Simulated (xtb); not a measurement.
Someone meant to run GFN2-xTB in xtb on H₉PSi₃, charge +1, doublet, at a GFN2-xTB geometry (a state made from the parent by changing its charge; the spin is typed, not shown lowest).

xtb was given this input:
```
$ xtb mol.xyz --gfn 2 --chrg 1 --uhf 1 --alpb methanool --json

# file mol.xyz
13

Si    -0.76269209     1.81264430    -1.17752802
P      0.00471359    -0.00497380    -0.01293666
Si     2.25368306    -0.34757417     0.26066513
Si    -1.49382621    -1.46128209     0.92595130
H      0.46636718     2.48448747    -1.58733297
H     -1.56421063     2.52973589    -0.18929405
H     -1.53400354     1.21340005    -2.26357662
H      2.84356753     0.48195750    -0.78533161
H      2.39598724    -1.78812083     0.06958047
H      2.50046027     0.11265064     1.62515535
H     -0.71985620    -2.69107204     1.06320692
H     -2.57454756    -1.50552230    -0.05453140
H     -1.84477451    -0.81594199     2.18893598
```

Output, abridged:

```
   ID    Z sym.   atoms
    1   14 Si     1, 3, 4
    2   15 P      2
    3    1 H      5-13

           -------------------------------------------------
          |                Calculation Setup                |
           -------------------------------------------------

########################################################################
[ERROR] Program stopped due to fatal error
-2- Could not setup defaults
-1- solv_model_loadInternalParam: solvent: 'methanool' is not parametrized
########################################################################
```

### Question
Why isn't this the intended calculation, and what should change?

### Answer
The solvent name is misspelt. The program stops before any SCF cycle: `-1- solv_model_loadInternalParam: solvent: 'methanool' is not parametrized`. Mend: a solvent from the ALPB list, or none as in the mended run.
```diff
-$ xtb mol.xyz --gfn 2 --chrg 1 --uhf 1 --alpb methanool --json
+$ xtb mol.xyz --gfn 2 --chrg 1 --uhf 1 --json
```
The mended run converges to -11.87426 Eh.
